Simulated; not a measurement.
Kinetic energies: the exact non-interacting value of the Kohn-Sham orbitals and orbital-free approximations, as 100 (|E| - |E exact|)/|E exact|, negative where the magnitude is too small. Species: Ni5+ [Ar] 3d5; Og [Rn] 5f14 6d10 7s2 7p6; In2+ [Kr] 4d10 5s1. Method: non-relativistic Kohn-Sham, LDA (Slater exchange, Perdew-Wang correlation), spin-polarised, spherical densities, point nucleus; computed with a radial shooting solver on a logarithmic mesh with Libxc functionals. Every spin shell is full or empty, so the densities are truly spherical. Functionals are evaluated on that one density, not self-consistently.

functional,Ni5+,Og,In2+
exact (hartree),1496.88,46306.8,5733.10
Thomas-Fermi,-6.42,-4.08,-5.32
von Weizsacker,-48.96,-68.96,-58.20
TF + vW,+44.61,+26.96,+36.47
TF + vW/5,+3.78,+2.13,+3.04
LC94,-0.01,+0.03,+0.07
APBEK,+0.09,+0.03,+0.12
Perdew 92,-0.74,-0.62,-0.67
Thakkar,-0.42,-0.89,-0.56
Pearson,-1.28,-0.74,-0.92
PG1,+19.52,+10.67,+15.18
DePristo-Kress,-0.09,-0.22,-0.09

Timing: 3 timed runs behind this took 0.21 to 0.52 s of wall time each, on one thread (processor not recorded).
